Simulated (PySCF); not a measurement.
# HOMO energy and vertical ionisation energy

ωB97X-D3(BJ)/ma-def2-SVP single points (PySCF) on relaxed neutral molecules. The ionisation energy is the difference of two SCF energies at the neutral's structure.

| molecule | −ε(HOMO) / eV | vertical ionisation energy / eV |
| --- | --- | --- |
| 1-vinylnaphthalene, `C=Cc1cccc2ccccc12` (C12H10) | 8.21 | 7.94 |
| 1,4-cyclohexadiene, `C1=CCC=CC1` (C6H8) | 8.98 | 8.91 |
| allylbenzene, `C=CCc1ccccc1` (C9H10) | 9.24 | ? |
| `CCC#CC(C)(C)C` (C8H14) | 9.52 | 9.29 |
| trans-decalin, `C1CC[C@H]2CCCC[C@@H]2C1` (C10H18) | 10.32 | 10.08 |
| `CC1(C)CCCCC1` (C8H16) | 10.61 | 10.38 |

Task: Fit a straight line to the complete rows and predict the ionisation energy of `C=CCc1ccccc1` (C9H10).

Result: IE = -0.101 + 0.9888·(−ε) (5 points, rms 0.07 eV, correlation 0.997). At 9.24 this gives 9.04 eV; the calculation itself gave 8.97 eV, so the fit is off by 0.07.

(allylbenzene) Structures, frequencies and single points took 69 min of wall time on 1 thread of Arm Neoverse V1 (shared host), launched as `OMP_NUM_THREADS=1 python redox_run.py task.json out`.
